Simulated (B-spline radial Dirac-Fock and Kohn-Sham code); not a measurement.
**Auger decay of the 3p1/2 hole in Ac**

System: neutral actinium in the configuration [Rn] 6d1 7s2.

The run's input, task.json:

```json
{"items": [{
  "Z": 89,
  "q": 0,
  "cfg": [[1, 0, 2], [2, 0, 2], [2, 1, 6], [3, 0, 2], [3, 1, 6], [3, 2, 10], [4, 0, 2], [4, 1, 6], [4, 2, 10], [4, 3, 14], [5, 0, 2], [5, 1, 6], [5, 2, 10], [6, 0, 2], [6, 1, 6], [6, 2, 1], [7, 0, 2]],
  "A": 227,
  "rrms": 5.6697,
  "do": ["binding", "quiet", "decay"],
  "holes": ["K", "L1", "L2", "L3", "M1", "M2", "M3", "M4", "M5", "N1", "N2", "N3", "N4", "N5", "N6", "N7"]
}]}
```

Launch: `python xray_run.py task.json out`

Method: independent-particle radiative and Coulomb Auger rates from relativistic LDA hole-state orbitals, with Dirac-Fock energies. Computed with an atomic code on a B-spline grid. Kinetic energies are configuration averages from the vacuum level; the two-hole energies are estimated from single-hole states.

| transition | kinetic energy (eV) | width (meV) | share (%) |
| --- | --- | --- | --- |
| M2-M3N5 | 46.05 | 223 | 1.6 |
| M2-M4N2 | 116.4 | 824 | 5.8 |
| M2-M5N2 | 266.3 | 920 | 6.4 |
| M2-M4N3 | 311.0 | 631 | 4.4 |
| M2-M3N6 | 373.8 | 485 | 3.4 |
| M2-M3N7 | 383.6 | 410 | 2.9 |
| M2-M4N4 | 560.9 | 282 | 2.0 |
| M2-M4N5 | 595.6 | 410 | 2.9 |
| M2-M4N6 | 926.5 | 2600 | 18.2 |
| M2-M4N7 | 933.7 | 4080 | 28.6 |
| M2-M4O1 | 981.0 | 191 | 1.3 |
| M2-M4O2 | 1042.4 | 154 | 1.1 |
| M2-N2N4 | 2822.4 | 149 | 1.0 |
| M2-N2N5 | 2852.9 | 234 | 1.6 |
| M2-N2N7 | 3189.4 | 158 | 1.1 |
| M2-N6N7 | 3995.0 | 163 | 1.1 |

Coster-Kronig rates are the weakest part of this model and often come out 1.5 to 2.5 times too large. The listed channels hold 84 % of the non-radiative rate. Summed by principal shells, of 14.3 eV in all: MMN 80.1 %, MNN 9.0 %, MMO 7.2 %, MNO 2.1 %, MMP 1.0 %, MNP 0.3 %.
